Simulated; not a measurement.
**Question.** Name a neutral molecule of B, C, O and H with LUMO energy (B3LYP/def2-TZVPP) between 0.15 and 0.45 eV and HOMO–LUMO gap (ωB97M-V/def2-TZVPP) between 11.65 and 11.95 eV (PBE0-D4/def2-TZVP geometry).

**Answer.** `B1OC=CO1` (0.21 eV, 11.65 eV); `BC1(O)CC1` (0.28 eV, 11.69 eV). Other molecules can fit too; these were computed, each in one conformer that needn't be the lowest.

B3LYP here is the variant with VWN-RPA as its local correlation; programs differ in this.

Wall time of a run on species here: PBE0-D4/def2-TZVP vibrational analysis, 1.9 min. It ran on 2 threads of Arm Neoverse V1. Shared host; development build.
